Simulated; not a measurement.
Species: the bohrium ion Bh15+. Configuration: [Rn] 5f6. Method: scalar-relativistic Kohn-Sham, PBE, spin-unpolarised, spherical densities, point nucleus; computed with a radial shooting solver on a logarithmic mesh with Libxc functionals.

Unscreened Slater integrals over Kohn-Sham orbitals (cm^-1).

\begin{tabular}{lr}
integral & value \\ \hline
F0(6p,6p) & 180220 \\
F2(6p,6p) & 99374 \\
F0(6p,5f) & 207550 \\
F2(6p,5f) & 88127 \\
G2(6p,5f) & 38885 \\
G4(6p,5f) & 32599 \\
F0(6p,6s) & 192160 \\
G1(6p,6s) & 118080 \\
F0(6p,5d) & 213900 \\
F2(6p,5d) & 80620 \\
G1(6p,5d) & 22504 \\
G3(6p,5d) & 22791 \\
F0(5f,5f) & 274380 \\
F2(5f,5f) & 142150 \\
F4(5f,5f) & 95920 \\
F6(5f,5f) & 71780 \\
F0(5f,6s) & 231150 \\
G3(5f,6s) & 57894 \\
F0(5f,5d) & 292280 \\
F2(5f,5d) & 150530 \\
F4(5f,5d) & 101630 \\
G1(5f,5d) & 186880 \\
G3(5f,5d) & 118580 \\
G5(5f,5d) & 85973 \\
F0(6s,6s) & 208720 \\
F0(6s,5d) & 240160 \\
G2(6s,5d) & 43769 \\
F0(5d,5d) & 315010 \\
F2(5d,5d) & 166850 \\
F4(5d,5d) & 114790 \\
\end{tabular}

Derived for the open shells (J is the average intra-shell exchange parameter used in DFT+U). 5f: F4/F2 = 0.675, F6/F2 = 0.505, J = (286 F2 + 195 F4 + 250 F6)/6435 = 12010 cm^-1.

The calculation behind this took 0.2 s on one thread (processor not recorded).
